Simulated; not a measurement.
The radon ion Rn62+, configuration [Ar] 3d6. All-electron calculation, scalar-relativistic Kohn-Sham, BLYP, spin-polarised, spherical densities, finite nucleus; open shells are filled with parallel spins first (spin-orbit coupling, left out, can overturn this in heavy ions); Fermi nuclear charge, rms radius 5.6915 fm. Program: a radial shooting solver on a logarithmic mesh with Libxc functionals.

Normalised radial functions P(r) = r R(r), r in bohr:

```
   r/bohr * 3s up (the largest magnitude, 2.87, reaches the edge; | marks zero)
 0.001115                             |    *
 0.001535                             |     *
 0.002131                             |      *
 0.002935                             |        *
 0.004074                             |         *
  0.00561                             |         *
 0.007726                             |         *
  0.01073                             |       *
  0.01477                             |  *
   0.0205                          *  |
  0.02824                  *          |
   0.0392             *               |
  0.05398                *            |
  0.07434                             *
   0.1032                             |                 *
   0.1421                             |                          *
   0.1973                             |                    *
   0.2717                             |        *
   0.3771                             | *
   0.5194                             *
```

3s up: eigenvalue -8255.6 eV, 2 radial nodes at r = 0.0176, 0.0749 bohr, <r> = 0.157 bohr, 90 % of the charge inside 0.230 bohr.

Run time: the run behind this took 0.12 s on one thread (processor not recorded).
